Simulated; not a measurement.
Reactions of C$_{3}$H$_{10}$SSi (`CC(C)S[SiH3]`).

Calculated with an electronic-structure code (gas phase, PBE0-D4/def2-TZVP geometries, no zero-point term in ΔE). CCSD(T)/CBS adds triple-zeta CCSD(T) − MP2 to the extrapolated MP2 energy (def2 sets, frozen cores). This one scheme is used for every species, atoms too. DFT in def2-TZVPP. B3LYP here is the variant with VWN-RPA as its local correlation; programs differ in this. Open shells (•) are unrestricted, without spin–orbit coupling. Spin–orbit coupling would lower the free atoms: a little for C, S, Si. For Ga outer-core shells are correlated without core-valence functions, so the limit isn't a true one: a few kJ/mol of doubt a bond, and 10 to 20 or more in all where bonds break to atoms. Scalar relativity is left out up to krypton. One conformer a species, not always the lowest.

| reaction | HF/CBS(def2) (eV) | B3LYP-D4 (eV) | MP2/CBS(def2) (eV) | PBE0-D4 (eV) | CCSD(T)/CBS(def2) (eV) |
| --- | --- | --- | --- | --- | --- |
| `CC(C)S[SiH3]` + H₂S → `[SiH3]S` + `CC(C)S` | -0.08 | 0.02 | 0.03 | 0.01 | 0.02 |
| `CC(C)S[SiH3]` → `CCS[SiH2]C` | -0.42 | -0.41 | -0.39 | -0.42 | -0.39 |
| `CC(C)S[SiH3]` → 3 C• + 10 H• + S• + Si• | 42.26 | 55.90 | 56.25 | 56.03 | 55.96 |
| `CC(C)S[SiH3]` + `CCO` → `CC(C)C(C)O` + `[SiH3]S` | -0.20 | -0.14 | -0.18 | -0.16 | -0.21 |
| `CC(C)S[SiH3]` + `[NH2][GaH][NH2]` → `[CH3][Ga]([NH2])[NH2]` + `CCS[SiH3]` | -0.28 | -0.27 | -0.29 | -0.26 | -0.29 |
| `CC(C)S[SiH3]` + `CN[SiH2]Cl` → `CC(C)N(C)[SiH2]Cl` + `[SiH3]S` | 0.16 | 0.12 | 0.17 | 0.13 | 0.13 |
| `CC(C)S[SiH3]` → `CC(C)S` + `[SiH2]` | 2.77 | 2.97 | 3.27 | 3.16 | 3.02 |
| `CC(C)S[SiH3]` + `NC(N)(F)F` → `NC(F)(F)N[SiH3]` + `CC(C)S` | 0.02 | 0.10 | 0.14 | 0.18 | 0.11 |
| `CC(C)S[SiH3]` + `BNB` → `BN(B)C` + `CCS[SiH3]` | 0.39 | 0.42 | 0.49 | 0.44 | 0.45 |
| `CC(C)S[SiH3]` → `C[CH]C`• + `[SiH3][S]`• | 1.79 | 3.04 | 3.68 | 3.18 | 3.37 |

Largest T1 diagnostic: 0.014, for `[SiH2]`.

Wall times of runs on species here (3 to 19 atoms): PBE0-D4/def2-TZVPP single point (19 runs), 0.25 to 9.6 s each on 2 to 4 threads, plus one NVIDIA H100 GPU for 4 of the runs; PBE0-D4/def2-TZVP vibrational analysis (14 runs), 0.9 s to 6.6 min each on 2 to 4 threads. They ran on various AMD EPYC and Intel Xeon processors (where recorded). Some hosts and some GPUs were shared, so the times are rough. The program was a development build.
